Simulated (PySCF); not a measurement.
Isomers of C5H7FO2.

All values: PBE0/pcSseg-1 (PySCF) at GFN2-xTB geometries, gas phase, one conformer each.

Question: Rank by HOMO energy, highest first.
A. `[O:1]=[C:2]1[O:3][CH2:4][CH2:5][CH2:6][C@@H:7]1[F:8]` with O1–C2–O3–C4 172°, C2–O3–C4–C5 -49°, O3–C4–C5–C6 63°, C4–C5–C6–C7 -21°
B. `[CH2:1]=[CH:2][O:3]/[C:4](=[CH:5]/[F:6])[O:7][CH3:8]` with C1–C2–O3–C4 180°, C2–O3–C4–C5 180°, O3–C4–O7–C8 180°
C. `[CH3:1][C:2](=[C:3]=[O:4])[O:5][C@H:6]([CH3:7])[F:8]` with C1–C2–O5–C6 166°, C2–O5–C6–C7 -175°
D. `[O:1]=[C:2]1[CH2:3][C@H:4]([CH2:5][CH2:6][F:7])[O:8]1` with C3–C4–C5–C6 78°, C4–C5–C6–F7 -65°
E. `[CH3:1]/[CH:2]=[C:3](/[O:4][CH3:5])[C:6](=[O:7])[F:8]` with C2–C3–O4–C5 0°, C2–C3–C6–O7 0°
F. `[CH3:1][O:2][C@:3]1([F:4])[CH:5]=[CH:6][O:7][CH2:8]1` with C1–O2–C3–F4 64°

Answer: B (-6.01 eV), C (-6.22 eV), F (-6.91 eV), E (-7.15 eV), A (-7.91 eV), D (-8.13 eV).

Question: Rank by the highest IAO charge on any atom, highest value first.
A. `[O:1]=[C:2]1[CH2:3][C@H:4]([CH2:5][CH2:6][F:7])[O:8]1` with C3–C4–C5–C6 78°, C4–C5–C6–F7 -65°
B. `[CH3:1][C:2](=[C:3]=[O:4])[O:5][C@H:6]([CH3:7])[F:8]` with C1–C2–O5–C6 166°, C2–O5–C6–C7 -175°
C. `[CH2:1]=[CH:2][O:3]/[C:4](=[CH:5]/[F:6])[O:7][CH3:8]` with C1–C2–O3–C4 180°, C2–O3–C4–C5 180°, O3–C4–O7–C8 180°
D. `[CH2:1]=[C:2]([F:3])[C:4](=[O:5])[O:6][CH2:7][CH3:8]` with C1–C2–C4–O5 0°, C2–C4–O6–C7 180°, C4–O6–C7–C8 180°
E. `[CH3:1][O:2][C@@H:3]1[CH2:4][C@H:5]1[C:6](=[O:7])[F:8]` with C1–O2–C3–C4 160°, C4–C5–C6–O7 28°
F. `[CH3:1][O:2]/[C:3]([CH3:4])=[CH:5]\[C:6](=[O:7])[F:8]` with C1–O2–C3–C4 0°, C3–C5–C6–O7 0°

Answer: E (+0.608 e), F (+0.591 e), A (+0.537 e), D (+0.494 e), B (+0.367 e), C (+0.340 e).

Question: Rank by LUMO energy, lowest first.
A. `[CH3:1][C:2](=[C:3]=[O:4])[O:5][C@H:6]([CH3:7])[F:8]` with C1–C2–O5–C6 166°, C2–O5–C6–C7 -175°
B. `[O:1]=[C:2]1[CH2:3][CH2:4][CH2:5][C@@H:6]([F:7])[O:8]1` with O1–C2–C3–C4 -130°, C2–C3–C4–C5 -61°, C3–C4–C5–C6 22°, C4–C5–C6–F7 -90°
C. `[CH3:1][O:2]/[C:3]([CH3:4])=[CH:5]\[C:6](=[O:7])[F:8]` with C1–O2–C3–C4 0°, C3–C5–C6–O7 0°
D. `[CH3:1][O:2][C@:3]1([F:4])[CH:5]=[CH:6][O:7][CH2:8]1` with C1–O2–C3–F4 64°
E. `[F:1][CH2:2][O:3][C:4]1=[CH:5][CH2:6][CH2:7][O:8]1` with F1–C2–O3–C4 -178°, C2–O3–C4–C5 -176°
F. `[O:1]=[C:2]1[O:3][CH2:4][CH2:5][CH2:6][C@@H:7]1[F:8]` with O1–C2–O3–C4 172°, C2–O3–C4–C5 -49°, O3–C4–C5–C6 63°, C4–C5–C6–C7 -21°

Answer: A (-1.43 eV), C (-1.13 eV), F (-0.33 eV), B (0.00 eV), D (0.24 eV), E (1.28 eV).

All values together:

```csv
SMILES,μ (D),HOMO (eV),LUMO (eV),lowest IAO charge (e),highest IAO charge (e),lowest Hirshfeld charge (e),highest Hirshfeld charge (e)
C/C=C(/OC)C(=O)F,4.38,-7.15,-1.59,-0.424 (C),+0.596 (C),-0.209 (O),+0.226 (C)
C=C(F)C(=O)OCC,0.89,-8.03,-1.42,-0.467 (O),+0.494 (C),-0.253 (O),+0.197 (C)
CO[C@]1(F)C=COC1,1.63,-6.91,0.24,-0.376 (O),+0.454 (C),-0.141 (O),+0.156 (C)
CC(=C=O)O[C@H](C)F,2.63,-6.22,-1.43,-0.440 (C),+0.367 (C),-0.157 (O),+0.156 (C)
O=C1C[C@H](CCF)O1,4.46,-8.13,0.26,-0.413 (O),+0.537 (C),-0.258 (O),+0.204 (C)
O=C1OCCC[C@@H]1F,4.60,-7.91,-0.33,-0.429 (O),+0.506 (C),-0.262 (O),+0.196 (C)
FCOC1=CCCO1,3.06,-5.95,1.28,-0.375 (O),+0.370 (C),-0.133 (C),+0.132 (C)
C=CO/C(=C/F)OC,1.70,-6.01,0.47,-0.379 (C),+0.340 (C),-0.139 (C),+0.121 (C)
CO/C(C)=C\C(=O)F,6.76,-7.19,-1.13,-0.449 (C),+0.591 (C),-0.252 (O),+0.201 (C)
O=C1CCC[C@@H](F)O1,4.45,-8.01,0.00,-0.418 (O),+0.529 (C),-0.255 (O),+0.212 (C)
CO[C@@H]1C[C@H]1C(=O)F,2.90,-7.81,-0.43,-0.411 (O),+0.608 (C),-0.236 (O),+0.230 (C)
```

Conformers: `[CH3:1]/[CH:2]=[C:3](/[O:4][CH3:5])[C:6](=[O:7])[F:8]` with C2–C3–O4–C5 0°, C2–C3–C6–O7 0°; `[CH2:1]=[C:2]([F:3])[C:4](=[O:5])[O:6][CH2:7][CH3:8]` with C1–C2–C4–O5 0°, C2–C4–O6–C7 180°, C4–O6–C7–C8 180°; `[CH3:1][O:2][C@:3]1([F:4])[CH:5]=[CH:6][O:7][CH2:8]1` with C1–O2–C3–F4 64°; `[CH3:1][C:2](=[C:3]=[O:4])[O:5][C@H:6]([CH3:7])[F:8]` with C1–C2–O5–C6 166°, C2–O5–C6–C7 -175°; `[O:1]=[C:2]1[CH2:3][C@H:4]([CH2:5][CH2:6][F:7])[O:8]1` with C3–C4–C5–C6 78°, C4–C5–C6–F7 -65°; `[O:1]=[C:2]1[O:3][CH2:4][CH2:5][CH2:6][C@@H:7]1[F:8]` with O1–C2–O3–C4 172°, C2–O3–C4–C5 -49°, O3–C4–C5–C6 63°, C4–C5–C6–C7 -21°; `[F:1][CH2:2][O:3][C:4]1=[CH:5][CH2:6][CH2:7][O:8]1` with F1–C2–O3–C4 -178°, C2–O3–C4–C5 -176°; `[CH2:1]=[CH:2][O:3]/[C:4](=[CH:5]/[F:6])[O:7][CH3:8]` with C1–C2–O3–C4 180°, C2–O3–C4–C5 180°, O3–C4–O7–C8 180°; `[CH3:1][O:2]/[C:3]([CH3:4])=[CH:5]\[C:6](=[O:7])[F:8]` with C1–O2–C3–C4 0°, C3–C5–C6–O7 0°; `[O:1]=[C:2]1[CH2:3][CH2:4][CH2:5][C@@H:6]([F:7])[O:8]1` with O1–C2–C3–C4 -130°, C2–C3–C4–C5 -61°, C3–C4–C5–C6 22°, C4–C5–C6–F7 -90°; `[CH3:1][O:2][C@@H:3]1[CH2:4][C@H:5]1[C:6](=[O:7])[F:8]` with C1–O2–C3–C4 160°, C4–C5–C6–O7 28°.

Timing: 11 timed runs behind this (PBE0/pcSseg-1 NMR shielding; inputs of 15 atoms) took 11 to 81 s of wall time each (median 27 s), on one thread of various AMD EPYC and Arm Neoverse processors (where recorded). Some hosts were shared with other jobs, which can slow a run.
